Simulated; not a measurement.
Species: Pt II. Configuration: [Kr] 4d10 4f14 5s2 5p5.75 5d9 5f0.25 (fractional occupations, a model configuration).

Calculated with a radial shooting solver on a logarithmic mesh with Libxc functionals: non-relativistic Kohn-Sham, Tao-Mo meta-GGA, spin-unpolarised, spherical densities, point nucleus; meta-GGA in the generalised Kohn-Sham scheme; relativity is left out, which matters for an element this heavy.

Energy parts (eV):
total: -471634.68
kinetic: 471521.42
electron-nucleus: -1122644.95
Hartree: 188541.56
exchange-correlation: -9052.71

Orbitals (lengths in bohr, moments of r in powers of bohr; <r^-3> diverges for s and p1/2):
[
 {"orbital": "1s", "occ.": "2", "eigenvalue (eV)": "-71205.23", "<1/r>": "77.47", "<r^-3>": "-"},
 {"orbital": "2s", "occ.": "2", "eigenvalue (eV)": "-11854.56", "<1/r>": "18.22", "<r^-3>": "-"},
 {"orbital": "2p", "occ.": "6", "eigenvalue (eV)": "-11384.64", "<1/r>": "18.25", "<r^-3>": "16730"},
 {"orbital": "3s", "occ.": "2", "eigenvalue (eV)": "-2769.483", "<1/r>": "7.050", "<r^-3>": "-"},
 {"orbital": "3p", "occ.": "6", "eigenvalue (eV)": "-2549.902", "<1/r>": "7.000", "<r^-3>": "3631"},
 {"orbital": "3d", "occ.": "10", "eigenvalue (eV)": "-2143.500", "<1/r>": "6.930", "<r^-3>": "646.0"},
 {"orbital": "4s", "occ.": "2", "eigenvalue (eV)": "-587.4273", "<1/r>": "3.072", "<r^-3>": "-"},
 {"orbital": "4p", "occ.": "6", "eigenvalue (eV)": "-493.2730", "<1/r>": "2.982", "<r^-3>": "848.3"},
 {"orbital": "4d", "occ.": "10", "eigenvalue (eV)": "-321.3652", "<1/r>": "2.797", "<r^-3>": "132.9"},
 {"orbital": "4f", "occ.": "14", "eigenvalue (eV)": "-92.3800", "<1/r>": "2.437", "<r^-3>": "28.28"},
 {"orbital": "5s", "occ.": "2", "eigenvalue (eV)": "-90.5840", "<1/r>": "1.252", "<r^-3>": "-"},
 {"orbital": "5p", "occ.": "5.75", "eigenvalue (eV)": "-61.4667", "<1/r>": "1.139", "<r^-3>": "136.2"},
 {"orbital": "5d", "occ.": "9", "eigenvalue (eV)": "-17.0324", "<1/r>": "0.8303", "<r^-3>": "11.94"},
 {"orbital": "5f", "occ.": "0.25", "eigenvalue (eV)": "-1.8952", "<1/r>": "0.09600", "<r^-3>": "0.001575"}
]

The highest occupied level is 5f at -1.895 eV. The density falls to 0.001 e/bohr^3 at r = 3.71 bohr. The electron density at the nucleus is 3.405e+05 e/bohr^3. Virial ratio -V/T = 2.00024. Summed over all electrons, <r^2> = 83.67 bohr^2, which gives a Langevin (diamagnetic) susceptibility term of -66.3 x 10^-6 cm^3/mol.

The calculation behind this took 0.21 s of wall time on one thread (processor not recorded).
